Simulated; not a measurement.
# Relative stability

The two ends of one reaction step of CH13ClGe4, singlet (PBE0-D4/def2-TZVP).

A:

Ge1  (0.009, -0.384, -0.312)
Ge2  (1.925, -0.239, 1.174)
Ge3  (-0.065, 1.612, -1.703)
Ge4  (-2.009, -0.649, 1.023)
C5  (0.243, -1.968, -1.460)
H6  (0.310, 2.211, 2.051)
Cl7  (-0.777, 2.856, 1.819)
H8  (1.811, 0.993, 2.105)
H9  (2.037, -1.473, 2.087)
H10  (3.244, -0.083, 0.396)
H11  (-1.481, 2.208, -1.748)
H12  (0.911, 2.685, -1.194)
H13  (0.350, 1.228, -3.137)
H14  (-2.514, -2.098, 0.869)
H15  (-1.731, -0.396, 2.513)
H16  (-3.117, 0.306, 0.554)
H17  (0.302, -2.870, -0.849)
H18  (-0.605, -2.060, -2.140)
H19  (1.156, -1.875, -2.048)
(Å)

B:

| atom | x (Å) | y (Å) | z (Å) |
| --- | --- | --- | --- |
| Ge1 | -0.9434 | 0.2960 | -0.3440 |
| Ge2 | 3.3980 | -0.3754 | 1.9411 |
| Ge3 | -1.1389 | 1.8283 | -2.2187 |
| Ge4 | -3.0576 | -0.6334 | 0.4090 |
| C5 | 0.4190 | -1.0737 | -0.6333 |
| H6 | 3.1486 | 0.6905 | 0.8677 |
| Cl7 | -0.2376 | 1.5230 | 1.3231 |
| H8 | 4.2875 | 0.2063 | 3.0481 |
| H9 | 2.0632 | -0.8339 | 2.5397 |
| H10 | 4.1080 | -1.5796 | 1.3034 |
| H11 | -2.1406 | 2.9403 | -1.8787 |
| H12 | 0.2336 | 2.4472 | -2.5254 |
| H13 | -1.6352 | 1.0698 | -3.4628 |
| H14 | -3.6543 | -1.5306 | -0.6904 |
| H15 | -2.8303 | -1.4763 | 1.6734 |
| H16 | -4.0437 | 0.5015 | 0.7176 |
| H17 | 0.5424 | -1.6701 | 0.2710 |
| H18 | 0.1121 | -1.7263 | -1.4532 |
| H19 | 1.3691 | -0.6034 | -0.8877 |

Basis: def2-TZVPP; cores frozen in the correlated methods. Filled d shells of the heavier atoms are correlated. The def2 sets are not built for correlating such inner shells, so the correlated values are less sure here. B3LYP uses VWN-RPA correlation.

Q: Which structure is lower at CCSD(T), and by how much? (Judge from chemistry; the value comes from the calculation.)

A: Computed: B, by 0.349 eV (electronic energy, against the other). By their contacts, A is a complex of CH₁₂Ge₄ ([CH3][Ge]([GeH3])([GeH3])[GeH3]) + HCl and B is a complex of CH₉ClGe₃ ([CH3][Ge]([Cl])([GeH3])[GeH3]) + GeH₄.

All methods give the same order:

```json
{"method": "SPW92", "E(B) − E(A) (eV)": "-0.240"}
{"method": "PBE-D4", "E(B) − E(A) (eV)": "-0.319"}
{"method": "BLYP-D4", "E(B) − E(A) (eV)": "-0.395"}
{"method": "r2SCAN-D4", "E(B) − E(A) (eV)": "-0.409"}
{"method": "B97M-V", "E(B) − E(A) (eV)": "-0.532"}
{"method": "PBE0-D4", "E(B) − E(A) (eV)": "-0.351"}
{"method": "B3LYP-D4", "E(B) − E(A) (eV)": "-0.416"}
{"method": "r2SCAN0-D4", "E(B) − E(A) (eV)": "-0.406"}
{"method": "BHLYP-D4", "E(B) − E(A) (eV)": "-0.451"}
{"method": "CAM-B3LYP-D4", "E(B) − E(A) (eV)": "-0.467"}
{"method": "wB97X-V", "E(B) − E(A) (eV)": "-0.449"}
{"method": "wB97M-V", "E(B) − E(A) (eV)": "-0.411"}
{"method": "B2PLYP", "E(B) − E(A) (eV)": "-0.473"}
{"method": "PBE-QIDH", "E(B) − E(A) (eV)": "-0.391"}
{"method": "RPA on PBE", "E(B) − E(A) (eV)": "-0.363"}
{"method": "HF", "E(B) − E(A) (eV)": "-0.763"}
{"method": "MP2", "E(B) − E(A) (eV)": "-0.330"}
{"method": "CCSD", "E(B) − E(A) (eV)": "-0.390"}
{"method": "CCSD(T)", "E(B) − E(A) (eV)": "-0.349"}
```

T1 diagnostic: at most 0.012.

Labels in which every atom is bracketed show which atoms are joined, not bond orders.

For scale, one of the runs: CCSD(T)/def2-TZVPP, 447 basis functions, launched by `dft run in.yaml --threads 5 --pin off --events-out ev --progress --plain --max-ram 66560MiB --backend cuda --devices 0, --max-vram 37GiB`. Hardware: 5 CPU threads of an AMD EPYC 7R13 and a share of one NVIDIA H100, shared host. Wall time 59 s; peak host memory 1.1 GiB.
